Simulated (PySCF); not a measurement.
H$_{2}$BCl$_{2}$N, singlet, at a GFN2-xTB geometry.

Input for PySCF:
```python
from pyscf import gto, scf, solvent

mol = gto.Mole()
mol.atom = '''
    B    -0.21500876    0.17235440   -0.17656584
    Cl    1.34322240   -0.19892530   -0.84011027
    Cl   -0.64162874   -0.36348322    1.41626109
    N    -1.12546632    0.90219152   -0.92423631
    H    -2.04242288    1.14585877   -0.58951495
    H    -0.93136134    1.23797347   -1.85256556
'''
mol.basis = '6-31g'
mol.verbose = 4
mol.build()

mf = scf.RHF(mol)
mf = mf.PCM()
mf.with_solvent.method = 'IEF-PCM'
mf.with_solvent.eps = 19.264
mf.with_solvent.lebedev_order = 41
mf.kernel()
```

What number of basis functions does HF/6-31G, IEF-PCM(2-propanol) run with PySCF give?

48

Estimate the nuclear repulsion energy that HF/6-31G, IEF-PCM(2-propanol) returns for this input.

184.0030 Eh

What is the computed HOMO energy (HF/6-31G, IEF-PCM(2-propanol))?

-11.74 eV

Estimate the Mulliken (on the basis functions themselves) charges in atom order that HF/6-31G, IEF-PCM(2-propanol) returns for this input.

B1 0.47, Cl2 -0.17, Cl3 -0.17, N4 -0.96, H5 0.41, H6 0.41

What total energy does HF/6-31G, IEF-PCM(2-propanol) give?

-999.3318 Eh
